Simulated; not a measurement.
All-electron atom: Si4+ in [He] 2s1.75 2p6 3s0.25 (fractional occupations, a model configuration).

All-electron calculation, scalar-relativistic Kohn-Sham, Wu-Cohen GGA, spin-polarised, spherical densities, finite nucleus; open shells are filled with parallel spins first; Fermi nuclear charge, rms radius 3.1224 fm. Program: a radial shooting solver on a logarithmic mesh with Libxc functionals.

Energy parts (eV):
total: -7742.393
kinetic: 7763.834
electron-nucleus: -17914.313
Hartree: 2925.299
exchange-correlation: -517.213

Orbitals (lengths in bohr, moments of r in powers of bohr; <r^-3> diverges for s and p1/2):
orbital  occ.  eigenvalue (eV)    <r^2>  <r^-3>   <1/r>
1s up       1        -1846.894  0.01669       -   13.63
1s down     1        -1846.381  0.01669       -   13.63
2s up       1        -197.3288   0.3755       -   2.608
2s down  0.75        -196.4026   0.3758       -   2.607
2p up       3        -153.9082   0.3468   49.90   2.499
2p down     3        -153.0586   0.3468   49.95   2.500
3s up    0.25         -52.1710    3.408       -  0.8046
3s down     0         -50.9000    3.330       -  0.8154

The highest occupied level is 3s up at -52.171 eV. The electron density at the nucleus is 1890 e/bohr^3 (large components only). Spin moment in Bohr magnetons: 0.5. The density falls to 0.001 e/bohr^3 at r = 2.41 bohr. The spin density at the nucleus is 18.56 e/bohr^3 (1s 0.26, 2s 16.10, 3s 2.21). Summed over all electrons, <r^2> = 3.624 bohr^2, which gives a Langevin (diamagnetic) susceptibility term of -2.87 x 10^-6 cm^3/mol.

The run behind this took 0.15 s of wall time on one thread (processor not recorded).
